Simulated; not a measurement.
A set of 12 reactions (group exchange), with CCSD(T)/CBS values in kJ/mol:

```csv
reaction,ΔE
`OB[SiH2][ZnH]` + `[AlH3]` → `[AlH2][SiH2][ZnH]` + `BO`,-38.0
`FCC#[C][GaH2]` + `C[Si](C)(C)C` → `C[Si](C)(C)[GaH2]` + `CC#CCF`,64.1
`N[Si](N)(N)Br` + CH₄ → `C[Si](N)(N)N` + HBr,117.9
`[GaH2][SiH2][SnH3]` + `[CH3][AlH2]` → `[CH3][AlH][SiH2][SnH3]` + `[GaH3]`,14.8
`O=C(O)c1ccc(Cl)cc1` + `COC=O` → `COC(=O)c1ccc(Cl)cc1` + `O=CO`,0.3
`O[SiH](S)Br` + `C=NCO` → `C=N[SiH](O)Br` + `OCS`,30.2
`CC([SiH3])Cl` + `B[SiH](C)Cl` → `C[SiH](Cl)B[SiH3]` + `CCCl`,-6.6
`C[Se]CF` + `C[N](C)[Zr]([F])([F])[F]` → `C[Se][Zr]([F])([F])[N](C)C` + `FCF`,91.2
`C=N[SiH](C)O` + `[GaH3]` → `C=N[SiH](O)[GaH2]` + CH₄,-2.1
`C[N]([GaH2])CF` + `O/C=C\Cl` → `O/C=[C](/Cl)[GaH2]` + `CNCF`,65.4
`[GaH2][SiH2][SnH3]` + `CBCO` → `C[B]([GaH2])CO` + `[SiH3][SnH3]`,21.4
`N=C(Cl)[SiH2][SiH3]` + `FC[C]1=[CH][AlH]1` → `FC[C]1=[C]([SiH3])[AlH]1` + `N=C([SiH3])Cl`,-26.8
```

Program: an electronic-structure code. Geometries: PBE0-D4/def2-TZVP. ΔE: electronic, gas phase. CCSD(T)/CBS adds triple-zeta CCSD(T) − MP2 to the extrapolated MP2 energy (def2 sets, frozen cores). This one scheme is used for every species. Double bonds are as drawn, so ΔE can hold a change between cis and trans. DFT in def2-TZVPP. B3LYP here is the variant with VWN-RPA as its local correlation; programs differ in this. Elements past krypton have def2 core potentials. For Br, Ga, Se, Sn, Zr outer-core shells are correlated without core-valence functions, which leaves a few kJ/mol of doubt a bond. Scalar relativity is left out up to krypton. One conformer a species, not always the lowest. Close contacts that the SMILES don't draw, and that count in the energies: Ga···O 2.36 Å in `O/C=[C](/Cl)[GaH2]`; O···Ga 2.33 Å in `C[B]([GaH2])CO`.

Task: Give the mean, mean absolute and largest difference (level minus CCSD(T)/CBS, kJ/mol) for: PBE-D4, r2SCAN-D4, PBE0-D4, PBE, r2SCAN, PBE0, B3LYP, HF/def2-TZVPP, MP2/def2-TZVPP, SCS-MP2/def2-TZVPP, CCSD/def2-TZVPP, HF/def2-QZVPP, MP2/def2-QZVPP, SCS-MP2/def2-QZVPP. (An estimate is asked.)

Result: the program gave:
```tsv
level	mean	mean absolute	largest
PBE-D4	-1.5	6.2	-21.1
r2SCAN-D4	0.4	2.4	-5.4
PBE0-D4	-1.2	5.4	-16.6
PBE	-0.8	7.2	-20.8
r2SCAN	0.8	2.8	-5.4
PBE0	-0.5	5.5	-16.1
B3LYP	0.7	3.7	10.2
HF/def2-TZVPP	1.3	4.9	11.6
MP2/def2-TZVPP	0.9	3.4	7.8
SCS-MP2/def2-TZVPP	0.6	3.0	-8.2
CCSD/def2-TZVPP	-0.7	1.9	-4.8
HF/def2-QZVPP	1.9	5.0	12.8
MP2/def2-QZVPP	1.7	3.1	7.8
SCS-MP2/def2-QZVPP	1.4	3.2	-7.5
```

The largest T1 diagnostic in the set is 0.016, for `O=CO` (customary mark 0.02).

CCSD(T)/CBS is a level of theory with its own doubt, and the functionals carry their triple-zeta basis error, so these figures describe this set and don't rank the functionals.

Wall times of runs on species here (2 to 18 atoms): PBE-D4/def2-TZVPP single point (45 runs), 0.3 to 8 s each on 2 to 4 threads, plus one NVIDIA H100 GPU for 7 of the runs; r2SCAN-D4/def2-TZVPP single point (45 runs), 0.6 to 10 s each on 2 to 4 threads, plus one NVIDIA H100 GPU for 7 of the runs; PBE0-D4/def2-TZVP relaxation (45 runs), 0.85 s to 1.9 min each on 2 to 4 threads, plus one NVIDIA H100 GPU for 8 of the runs; PBE0-D4/def2-TZVP vibrational analysis (38 runs), 1.7 s to 4.7 min each on 2 to 4 threads, plus one NVIDIA H100 GPU for 4 of the runs. They ran on various AMD EPYC, Arm Neoverse and Intel Xeon processors (where recorded). Some hosts and some GPUs were shared with other jobs. The program was a development build.
